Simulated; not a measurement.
The numbers below are computed, except where a source is named.
Isoelectronic series with 69 electrons, all held in the configuration [Xe] 4f13 6s2, which need not be the ground one along the series. Code: a radial shooting solver on a logarithmic mesh with Libxc functionals. Model: scalar-relativistic Kohn-Sham, r2SCAN, spin-polarised, spherical densities, finite nucleus; open shells are filled with parallel spins first (spin-orbit coupling, left out, can overturn this in heavy ions); meta-GGA in the generalised Kohn-Sham scheme; Fermi nuclear charge, rms radius of each element as measured or else 0.836 A^(1/3) + 0.57 fm. Total energies (hartree) and orbital eigenvalues (Ry):

ion    E (hartree)    4f down      4f up    6s down      6s up
Tm     -13567.4051   -0.18539   -0.26168   -0.29012   -0.29250
Hf3+   -15075.1609   -4.37273   -4.46412   -2.18284   -2.18911
Re6+   -16680.5016  -10.35821  -10.46376   -4.91892   -4.92815
Pt9+   -18385.3915  -17.78783  -17.90674   -8.36347   -8.37528
Po15+  -22104.7616  -36.53653  -36.68082  -17.23448  -17.25100
Fr18+  -24125.6467  -47.75003  -47.90663  -22.63991  -22.65870
Th21+  -26259.3092  -60.15028  -60.31902  -28.69384  -28.71489
Np24+  -28510.7922  -73.71890  -73.89965  -35.40544  -35.42877
Cm27+  -30884.2593  -88.44301  -88.63565  -42.78700  -42.81264
Es30+  -33386.2715  -104.3123  -104.5167  -50.85652  -50.88452
No33+  -36023.2458  -121.3189  -121.5351  -59.63519  -59.66560
Db36+  -38802.7912  -139.4565  -139.6844  -69.14872  -69.18158
Hs39+  -41734.9566  -158.7194  -158.9588  -79.42958  -79.46496
Rg42+  -44827.5050  -179.1038  -179.3548  -90.50985  -90.54780
Fl45+  -48094.6106  -200.6049  -200.8673  -102.4352  -102.4757
Ts48+  -51550.7933  -223.2187  -223.4925  -115.2560  -115.2992

Estimate the row of Tl12+.

Answer. E (hartree) -20192.4831; 4f down -26.53590; 4f up -26.66766; 6s down -12.47420; 6s up -12.48841.

Timing: 17 timed runs behind this took 0.31 to 5.9 s of wall time each (median 0.34 s), on one thread of Arm Neoverse N1. The hosts were shared, so the times are rough.
